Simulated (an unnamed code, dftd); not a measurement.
Species: CH$_{3}$BCl$_{2}$, charge 0, singlet. CH3BCl2 (dichloro(methyl)borane, SMILES ClB(C)Cl).
B3LYP-D3(BJ)/def2-TZVP minimum from the unnamed code:
```xyz
7

B     -0.2076     0.1919    -0.1689
Cl     1.4965     0.0990    -0.5961
Cl    -0.7515    -0.7272     1.2292
C     -1.2060     1.0205    -1.0233
H     -2.0604     1.3712    -0.4443
H     -1.6025     0.3647    -1.8085
H     -0.7277     1.8610    -1.5264
```
Charge 0, spin multiplicity 1.

Wanted: atomisation energy (electronic, to ground-state atoms), in kcal/mol. UHF or UKS for unpaired electrons; spin-orbit terms are left out. Correlated methods leave the cores frozen. Rows without X2C or -DK are non-relativistic. CBS(X,Y): correlation extrapolated as X^-3, Hartree-Fock from the larger set. A bracket is a step between two methods taken in the basis named. Functionals run without relativity, which enters their misses. Double hybrids freeze cores in their MP2 part. 'core' is core correlation in cc-pwCVTZ (1s frozen past Ne), 'X2C' scalar relativity in cc-pVTZ-DK, both at CCSD(T). For partners of very few electrons the exact lower level stands in for a higher one.

| level | program | atomisation energy (kcal/mol) | difference against the last row |
|---|---|---|---|
| PBE0-D3(BJ)/def2-TZVPD | unnamed code + dftd3 | 628.8 | 6.3 |
| PBE0-D4/def2-TZVPD | unnamed code + dftd4 | 628.6 | 6.1 |
| wB97M-V/def2-TZVPD | unnamed code | 625.2 | 2.7 |
| B2PLYP-D4/def2-TZVPD | unnamed code + dftd4 | 615.9 | -6.6 |
| CCSDT(Q)/cc-pV(D+d)Z | unnamed code | 578.4 | -44.1 |
| CCSD(T)/CBS(cc-pV(T+d)Z,cc-pV(Q+d)Z) + [CCSDT(Q) - CCSD(T)]/cc-pV(D+d)Z + core + X2C | unnamed code | 622.5 | 0.0 |
